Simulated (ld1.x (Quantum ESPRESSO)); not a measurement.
# Logarithmic derivatives: actinium, TM

```json
{"Element": "actinium (Ac)", "Generator": "ld1.x (Quantum ESPRESSO) 7.5", "Type": "norm-conserving Troullier–Martins (Kleinman–Bylander form)", "Functional": "LDA (PZ)", "Relativity": "scalar-relativistic", "Frozen core": "[Xe] 4f14 5d10", "Valence charge": "11", "Reference configuration": "5f0 6s2 6p6 6d1 7s0.5 7p0 (charge +1.5)", "Partial waves": "6s (bound): rc 1.55 bohr; 6p (bound): rc 2.45 bohr; 6d (bound): rc 2.45 bohr; 5f (bound, empty): rc 1.60 bohr", "Local potential": "all-electron potential smoothed inside 2.05 bohr (lloc = -1)", "Core correction": "none"}
```

Occupied shells without a wave of their own: 7s. They enter only through the test configuration that unscreens the potential.

The phase is arctan(r·u′/u) with u = r·R(r), unwrapped; energies in Ry, scanned from -6 to 5 Ry. A pole is an energy at which the radial function vanishes at the test radius. The pseudo phase is shifted by a multiple of π to meet the all-electron one at the reference energy, and phase errors are pseudo minus all-electron; the curves can meet again beyond the range given. Levels narrower than the energy grid can be missing from the lists of poles.

Task: For each channel, where are the poles, and over which energies does the pseudopotential scatter like the atom?

Result:

```csv
channel,radius (bohr),reference energy (Ry),"poles, all-electron","poles, pseudo",unbroken range about the reference energy with phases within 0.05 rad,phase error 1 Ry above the reference energy (rad)
s,2.67,-3.67,"-3.36, 4.48","-3.36, 0.15, 4.87",below -1.0,-0.002
p,2.67,-2.15,-1.36,"-1.38, 2.63",below 0.2,-0.006
d,2.67,-0.77,1.36,1.12,below 1.6,-0.013
f,2.67,-0.66,-0.25,-0.25,below 1.5,+0.004
```

The potential misses its own reference levels by up to 0.4 eV.

Phases in the p channel:

```tsv
E (Ry)	all-electron	pseudo
-6.00	1.377	1.377
-5.74	1.370	1.369
-5.48	1.361	1.361
-5.22	1.351	1.350
-4.96	1.339	1.338
-4.70	1.325	1.324
-4.44	1.308	1.307
-4.18	1.286	1.285
-3.92	1.257	1.256
-3.66	1.218	1.215
-3.40	1.158	1.155
-3.14	1.057	1.053
-2.88	0.852	0.845
-2.62	0.309	0.300
-2.36	-0.700	-0.702
-2.10	-1.215	-1.216
-1.84	-1.415	-1.416
-1.58	-1.516	-1.519
-1.32	-1.580	-1.584
-1.06	-1.625	-1.632
-0.80	-1.662	-1.672
-0.54	-1.695	-1.709
-0.28	-1.725	-1.747
-0.02	-1.756	-1.790
0.24	-1.790	-1.844
0.50	-1.829	-1.921
0.76	-1.876	-2.048
1.02	-1.937	-2.316
1.28	-2.020	-3.025
1.54	-2.143	-3.968
1.80	-2.341	-4.367
2.06	-2.679	-4.537
2.32	-3.195	-4.633
2.58	-3.706	-4.701
2.84	-4.038	-4.755
3.10	-4.232	-4.807
3.36	-4.352	-4.861
3.62	-4.431	-4.927
3.88	-4.488	-5.017
4.14	-4.531	-5.162
4.40	-4.564	-5.439
4.66	-4.591	-6.036
4.92	-4.613	-6.817
```

Timing: the run behind this needed 3.8 s (wall time) on one thread (processor not recorded).
